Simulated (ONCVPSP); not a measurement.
# uranium, ONCV: configuration errors across variants

U, optimised norm-conserving Vanderbilt (ONCV), made with ONCVPSP 4.0.1 (PBE, scalar-relativistic). Core [Xe] 4f14 5d10, reference 5f3 6s2 6p6 6d1 7s1 (charge +1). Waves: 6s+7s: rc 2.05 bohr, ncon 4, nbas 7, qcut 5.1 1/bohr, 2 projectors; 6p: rc 2.50 bohr, ncon 4, nbas 8, qcut 6.9 1/bohr, 2 projectors, debl 3.1 Ha; 6d: rc 4.00 bohr, ncon 4, nbas 9, qcut 3.4 1/bohr, 2 projectors, debl 2.2 Ha; 5f: rc 2.00 bohr, ncon 3, nbas 7, qcut 7.9 1/bohr, 1 projector. Local part: polynomial inside 1.60 bohr (lpopt 3, dvloc0 4 Ha). Core correction: Teter function, fcfact 3.75, rcfact 1.6.

All-electron excitation energies from the reference (eV): (1) 5f3 6s2 6p6 6d1 7s2 -6.706; (2) 5f3 6s2 6p6 6d1 7s0 12.048; (3) 5f3 6s2 6p6 6d0 7s0 30.194; (4) 5f3 6s2 6p6 6d1 7s1 7p1 -3.520.

2 further variants failed, have other tests or another functional or relativity, and are left out.

Errors AE − PS in meV (a dash: test not solved or not reliable):

| change | (1) | (2) | (3) | (4) | bound ghosts | GHOST(+) flags above zero |
| --- | --- | --- | --- | --- | --- | --- |
| base | +1.9 | -13 | -18 | +2.9 | none | s, d |
| p: rc 3.02 | +1.9 | -13 | -17 | +2.1 | none | s, d |
| all radii but the core radius scaled by about 1.16 (s 2.38, p 2.90, d 4.64, f 2.32 bohr); local potential polynomial inside 1.86 bohr (lpopt 3, dvloc0 4 Ha) | -0.2 | -18 | +35 | +3.3 | none | none |
| core correction Teter function, fcfact 6.4, rcfact 1.6 | +1.0 | -16 | -44 | +2.7 | none | s, d |

(1) Give the same row for: p: rc 2.22.

Results:

(1) +1.9, -13, -18, +2.7; bound ghosts: none; GHOST(+) flags above zero: s, d.

Time and hardware: 5 timed runs behind this took 11 to 12 s of wall time each (median 11 s), on one thread (processor not recorded).
